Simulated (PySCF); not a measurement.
**Magnetisability and related constants of `S1[C@H](C(C)=O)CCC1`, C6H10OS**

Method: PySCF, GIAO BHandHLYP/pcSseg-1 magnetisability, rotational g tensor and spin-rotation constants, non-relativistic, gas phase. Geometry: GFN2-xTB.

Input:
```
{"job": {"kind": "mag", "xc": "BHandHLYP", "basis": "pcSseg-1", "isotopologues": 2}, "charge": 0, "multiplicity": 1}
C      2.710373     0.138825    -0.057495
C      1.392932     0.145695    -0.783345
O      1.191367     0.777027    -1.789686
C      0.319693    -0.703569    -0.125334
C     -0.927465    -0.888458    -0.978139
C     -1.739918     0.395384    -0.845356
C     -1.845258     0.685463     0.641747
S     -0.221848     0.252321     1.358286
H      3.341938     0.945750    -0.418421
H      3.206742    -0.812031    -0.248410
H      2.552576     0.232738     1.014226
H      0.742457    -1.643901     0.231720
H     -1.502549    -1.740898    -0.611160
H     -0.644828    -1.067501    -2.015771
H     -1.211672     1.205683    -1.349131
H     -2.730791     0.293750    -1.288836
H     -2.595651     0.058646     1.125873
H     -2.046858     1.731393     0.862814
```
Coordinates are in Å.

Command: `OMP_NUM_THREADS=1 python excited_run.py task.json out`

**Question.** What does the run print?

**Answer.** Atoms count from 0.
```
coarse grid: 15432 points
cycle   1  E = -707.6440904511  dE =  1.381e+00  |g| = 7.841e-01  |ddm| = 3.783e+00
cycle   2  E = -707.5043289491  dE =  1.398e-01  |g| = 1.218e+00  |ddm| = 1.795e+00
cycle   3  E = -707.7760863133  dE = -2.718e-01  |g| = 7.622e-02  |ddm| = 1.230e+00
cycle   4  E = -707.7773575970  dE = -1.271e-03  |g| = 4.197e-02  |ddm| = 1.138e-01
cycle   5  E = -707.7777925029  dE = -4.349e-04  |g| = 6.323e-03  |ddm| = 4.662e-02
cycle   6  E = -707.7778038708  dE = -1.137e-05  |g| = 2.475e-03  |ddm| = 1.054e-02
cycle   7  E = -707.7778056212  dE = -1.750e-06  |g| = 1.122e-03  |ddm| = 4.389e-03
final grid: 143928 points
cycle   8  E = -707.8275069289  dE = -2.137e-05  |g| = 3.652e-03  |ddm| = 1.551e-02
cycle   9  E = -707.8275067971  dE =  1.318e-07  |g| = 3.881e-03  |ddm| = 6.089e-03
cycle  10  E = -707.8275101130  dE = -3.316e-06  |g| = 6.284e-04  |ddm| = 3.394e-03
cycle  11  E = -707.8275101764  dE = -6.335e-08  |g| = 2.135e-04  |ddm| = 6.051e-04
cycle  12  E = -707.8275101849  dE = -8.550e-09  |g| = 5.496e-05  |ddm| = 2.351e-04
cycle  13  E = -707.8275101857  dE = -7.542e-10  |g| = 1.167e-05  |ddm| = 7.144e-05
converged SCF energy = -707.8275101857

Magnetisability tensor (1e-30 J/T^2)
    -1494.41       37.04       38.00
       37.04    -1444.47      -94.46
       38.00      -94.46    -1330.03
isotropic -1422.97   principal values   -1547.40  -1445.77  -1275.74
isotropic susceptibility -85.693 1e-6 cm^3/mol

Inertial axes            a          b          c
rot. const./GHz      2.7097     1.5169     1.1808
chi total           -90.484    -80.071    -86.525
chi diamagnetic    -561.527   -927.567  -1139.971
chi paramagnetic    471.043    847.496   1053.446
quadrupole/D A        6.347     -7.429      1.082
g nuclear            0.5824     0.5926     0.5764
g electronic        -0.5996    -0.6039    -0.5844
g total             -0.0173    -0.0113    -0.0080

Spin-rotation constants (kHz, H = +C I.J)
atom  isotope        aa         bb         cc
  8     1H       -0.112     -0.174     -0.041
  9     1H       -0.194     -0.175     -0.012
 10     1H       -0.243      0.039     -0.141
 11     1H       -0.264     -0.141      0.026
 12     1H       -0.159     -0.169     -0.034
 13     1H       -0.182     -0.001     -0.133
 14     1H       -0.155     -0.141     -0.033
 15     1H       -0.078     -0.078     -0.129
 16     1H       -0.053     -0.153     -0.064
 17     1H       -0.267     -0.155      0.028
  0    13C*       0.390      0.246      0.202
  1    13C*       1.378      0.659      0.426
  2    17O*      -1.399     -1.114     -0.492
  3    13C*       0.467      0.295      0.269
  4    13C*       0.464      0.245      0.192
  5    13C*       0.469      0.223      0.199
  6    13C*       0.446      0.221      0.234
  7    33S*       0.542      0.450      0.358
* in the singly substituted isotopologue

Isotopologues: g along a, b, c
2H    at 8,9,10,11,12,1    -0.0158    -0.0091    -0.0070
13C   at 0                 -0.0174    -0.0110    -0.0078
```

It took 42 s wall time on 1 thread of an Intel Xeon Platinum 8488C, shared host, peak memory 0.94 GiB.
